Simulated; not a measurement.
Reaction (redistribution): `O[Si](F)(Cl)Cl` + `C=N[SiH2]NC` → `C=N[Si](O)(F)Cl` + `CN[SiH2]Cl`

Isolated molecules relaxed with PBE0-D4/def2-TZVP; ΔE leaves out vibrations. CBS: MP2 limit from def2 TZ/QZ plus the TZ coupled-cluster correction, frozen cores. DFT in def2-TZVPP. B3LYP here is the variant with VWN-RPA as its local correlation; programs differ in this. One conformer a species, not always the lowest.

`O[Si](F)(Cl)Cl`:

```xyz
6

O     1.147   -0.311   -0.588
Si   -0.170    0.189    0.196
F    -0.837    1.417   -0.538
Cl   -1.579   -1.264    0.295
Cl    0.398    0.782    2.032
H     1.041   -0.815   -1.397
```

`C=N[SiH2]NC`:

```xyz
13

C     2.133   -1.136    0.520
N     0.903   -1.390    0.484
Si   -0.311   -0.249    1.029
N    -1.406    0.218   -0.191
C    -1.041    1.053   -1.315
H     2.867   -1.869    0.162
H     2.558   -0.191    0.900
H     0.383    0.981    1.519
H    -1.082   -0.930    2.097
H    -2.196   -0.381   -0.372
H    -0.260    1.755   -1.007
H    -0.656    0.488   -2.172
H    -1.893    1.650   -1.654
```

`C=N[Si](O)(F)Cl`:

Cartesian coordinates in Å:
```
C -0.420 -0.406 -1.687
N -0.413 -0.635 -0.449
Si 0.430 0.244 0.754
O -0.579 0.742 1.914
F 1.121 1.558 0.203
Cl 1.893 -0.967 1.475
H -1.014 -1.037 -2.357
H 0.143 0.406 -2.167
H -1.161 0.094 2.314
```

`CN[SiH2]Cl`:

Cartesian coordinates in Å:
```
C 1.355 0.354 0.178
N -0.061 0.513 0.442
Si -1.279 -0.316 -0.401
Cl -1.359 -2.356 -0.032
H 1.813 -0.456 0.757
H 1.896 1.280 0.391
H 1.503 0.128 -0.881
H -0.265 0.814 1.383
H -2.585 0.238 0.016
H -1.018 -0.199 -1.853
```

```json
{"level": "r2SCAN-D4", "ΔE (kJ/mol)": "-23.8", "difference from CCSD(T)/CBS": "-0.1"}
{"level": "PBE0-D4", "ΔE (kJ/mol)": "-23.7", "difference from CCSD(T)/CBS": "0.0"}
{"level": "ωB97X-V", "ΔE (kJ/mol)": "-23.6", "difference from CCSD(T)/CBS": "0.1"}
{"level": "r2SCAN", "ΔE (kJ/mol)": "-23.9", "difference from CCSD(T)/CBS": "-0.2"}
{"level": "B3LYP", "ΔE (kJ/mol)": "-25.2", "difference from CCSD(T)/CBS": "-1.5"}
{"level": "SCS-MP2/def2-TZVPP", "ΔE (kJ/mol)": "-22.8", "difference from CCSD(T)/CBS": "0.9"}
{"level": "MP2/def2-QZVPP", "ΔE (kJ/mol)": "-22.1", "difference from CCSD(T)/CBS": "1.6"}
{"level": "SCS-MP2/def2-QZVPP", "ΔE (kJ/mol)": "-23.3", "difference from CCSD(T)/CBS": "0.4"}
{"level": "HF/CBS(def2)", "ΔE (kJ/mol)": "-29.3", "difference from CCSD(T)/CBS": "-5.6"}
{"level": "MP2/CBS(def2)", "ΔE (kJ/mol)": "-22.4", "difference from CCSD(T)/CBS": "1.3"}
{"level": "CCSD(T)/CBS", "ΔE (kJ/mol)": "-23.7", "difference from CCSD(T)/CBS": "0"}
```

Largest T1 diagnostic among the species: 0.012.

In def2-TZVPP, CCSD(T) changes the Hartree–Fock value by +6.3 kJ/mol (the triples alone add +1.0 kJ/mol) and MP2 changes it by +7.6 kJ/mol.

CCSD(T)/CBS has its own doubt, a few kJ/mol and more with outer-core shells, so smaller differences from it don't rank the levels.

Wall-clock times of runs on species here (6 to 13 atoms): PBE0-D4/def2-TZVPP single point (4 runs), 2.6 to 4 s each; r2SCAN-D4/def2-TZVPP single point (4 runs), 4.1 to 6 s each; wB97X-V/def2-TZVPP single point (4 runs), 7.5 to 11 s each; PBE0-D4/def2-TZVP relaxation (4 runs), 29 to 56 s each; PBE0-D4/def2-TZVP vibrational analysis (3 runs), 1.9 to 2.5 min each; CCSD(T)/def2-TZVPP single point (4 runs), 95 s to 3.1 min each. They ran on 2 to 4 threads of Arm Neoverse V2 (where recorded). Some hosts were shared, so the times are rough. The program was a development build.
